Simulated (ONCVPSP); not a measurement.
Building the ONCV potential for Ag (Z = 47) (LDA (Perdew-Zunger), scalar-relativistic).

silver (Ag), optimised norm-conserving Vanderbilt (ONCV), made with ONCVPSP 4.0.1 (LDA (Perdew-Zunger), scalar-relativistic). Core [Ar] 3d10, reference 4s2 4p6 4d10 5s1. Waves: 4s+5s: rc 1.45 bohr, ncon 4, nbas 9, qcut 6.8 1/bohr, 2 projectors; 4p: rc 1.45 bohr, ncon 4, nbas 9, qcut 7.8 1/bohr, local; 4d: rc 1.85 bohr, ncon 4, nbas 9, qcut 8.4 1/bohr, 1 projector. Local part: the p channel. Core correction: Teter function fitted to the true core (icmod 2), fcfact 0.65.

All-electron outer shells of the reference configuration (LDA (Perdew-Zunger), scalar-relativistic, ld1.x):

| shell | level (eV) | outermost node (bohr) | outermost maximum (bohr) |
| --- | --- | --- | --- |
| 3d | -358.91 | – | 0.27 |
| 4s | -95.08 | 0.44 | 0.82 |
| 4p | -58.67 | 0.44 | 0.87 |
| 4d | -7.66 | 0.43 | 1.04 |
| 5s | -4.72 | 1.11 | 2.49 |

(1) Estimate the cutoffs (Ha) at which the residual kinetic energy of the hardest occupied pseudo-wave falls to 1 and 0.1 mHa per electron.

(2) What does a ghost test show?

(3) Tests: 4s2 4p6 4d10 5s0; 4s2 4p6 4d9 5s0; 4s2 4p6 4d8 5s0; 4s2 4p6 4d7 5s0. Which has the largest error in its energy relative to the reference configuration, and how large is it?

Results:

(1) 25 Ha and 46 Ha.

(2) No bound ghost flagged; no localised positive-energy state flagged.

(3) 4s2 4p6 4d7 5s0, with +140 meV (all-electron minus pseudo) on +118.85 eV.

The ONCVPSP run behind this needed 4.5 s of wall time on one thread (processor not recorded).
